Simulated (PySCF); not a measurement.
Someone meant to run B3LYP/def2-SVP (PySCF) on Y, doublet (core potentials on Y).

PySCF was given this input:
```python
from pyscf import gto, scf, dft

mol = gto.Mole()
mol.atom = '''
    Y     0.000000    0.000000    0.000000
'''
mol.basis = '6-311g**'
mol.charge = 0
mol.spin = 1
mol.verbose = 3
mol.build()

mf = dft.UKS(mol)
mf.xc = 'b3lyp'
mf.kernel()
```

It wrote (shortened):

```
Traceback (most recent call last):
  File "site-packages/pyscf/gto/basis/__init__.py", line 718, in load
  File "site-packages/pyscf/gto/basis/parse_nwchem.py", line 102, in load
pyscf.lib.exceptions.BasisNotFoundError: Basis set not found for Y

During handling of the above exception, another exception occurred:

Traceback (most recent call last):
  File "site-packages/pyscf/gto/basis/__init__.py", line 737, in load
  File "site-packages/basis_set_exchange/api.py", line 246, in get_basis
KeyError: 'Element y (Z=39) not found in basis 6-311g** version 0'

During handling of the above exception, another exception occurred:

Traceback (most recent call last):
  File "input.py", line 11, in <module>
  File "site-packages/pyscf/gto/mole.py", line 2563, in build
  File "site-packages/pyscf/gto/mole.py", line 458, in format_basis
  File "site-packages/pyscf/gto/mole.py", line 493, in converter
  File "site-packages/pyscf/gto/mole.py", line 486, in load
  File "site-packages/pyscf/gto/basis/__init__.py", line 740, in load
pyscf.lib.exceptions.BasisNotFoundError: Basis set not found for Y in 6-311g**
```

### Question
Why isn't this the intended calculation, and what should change?

### Answer
6-311G** has no functions for one of the elements. The run stops with an error: `pyscf.lib.exceptions.BasisNotFoundError: Basis set not found for Y in 6-311g**`. Mend: use a set that covers all elements, such as def2-SVP.
```diff
 '''
-mol.basis = '6-311g**'
+mol.basis = 'def2-svp'
+mol.ecp = {'Y': 'def2-svp'}
 mol.charge = 0
```
The mended run converges to -38.22774 Eh.
